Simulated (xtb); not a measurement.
xtb input:

```bash
xtb mol.xyz --gfn 2 --sp --chrg 0 --uhf 1
```
mol.xyz:
```
17

C     -1.98288766     0.98117133     0.68826476
C     -0.90202812    -0.09139298     0.54358122
C     -1.49109793    -1.37583751    -0.07774596
C      0.26697941     0.41210505    -0.23211992
C      1.54914016    -0.32291454    -0.28102756
O      2.60393628     0.58720319    -0.59563491
H     -2.37274956     1.26721978    -0.29203707
H     -1.58573918     1.87787162     1.16627898
H     -2.81971991     0.61661891     1.28700740
H     -0.54950916    -0.36179358     1.54909670
H     -2.32160163    -1.74919410     0.52602086
H     -1.86412953    -1.17674787    -1.08498130
H     -0.74227335    -2.16663381    -0.14578450
H      0.14635120     1.24154718    -0.91939504
H      1.73278148    -0.82129651     0.68308003
H      1.51095113    -1.12252911    -1.04308614
H      3.39351311     0.07852404    -0.80683588
```

Task: What final total energy does it print?

Result: -20.29234 Eh (GFN2-xTB).
